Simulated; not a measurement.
Dispersion coefficients C6 (hartree bohr^6) between ground-configuration atoms and ions, from the Casimir-Polder integral (3/pi) of alpha_A(iw) alpha_B(iw). Method: scalar-relativistic Kohn-Sham, LDA (Slater exchange, Perdew-Wang correlation), spin-polarised, spherical densities, finite nucleus; open shells are filled with parallel spins first (spin-orbit coupling, left out, can overturn this in heavy ions); Fermi nuclear charge, rms radius of each element as measured or else 0.836 A^(1/3) + 0.57 fm; computed with a radial shooting solver on a logarithmic mesh with Libxc functionals. Response by self-consistent Sternheimer equations with the Hartree and adiabatic LDA kernel, the relativistic mass of each level held fixed and spin-orbit coupling left out. For heavy and open-shell atoms this level of theory can miss by tens of per cent.

C6      Ru+   Co3+     La    Mg3+   Ta2+     Rn     Fe
Ru+   106.3
Co3+  19.77  4.546
La    486.8  70.68   3265
Mg3+  4.632  1.194  14.91  0.3364
Ta2+  94.83  18.03  431.3   4.303  84.88
Rn    215.0  37.99   1030   8.652  191.1  440.4
Fe    207.4  31.98   1236   6.897  183.7  435.6  488.9

Static polarisabilities (bohr^3): Ru+ ([Kr] 4d7) 16.60, Co3+ ([Ar] 3d6) 1.879, La ([Xe] 5d1 6s2) 184.7, Mg3+ ([He] 2s2 2p5) 0.3623, Ta2+ ([Xe] 4f14 5d3) 14.81, Rn ([Rn]) 35.63, Fe ([Ar] 3d6 4s2) 56.13. The combination rule 2 Ca Cb / ((alpha_b/alpha_a) Ca + (alpha_a/alpha_b) Cb) gives 5.952 for Fe-Mg3+, against 6.897 from the integral.

Time and hardware: 7 timed runs behind this took 0.53 to 4 s of wall time each (median 2.1 s), on one thread (processor not recorded).
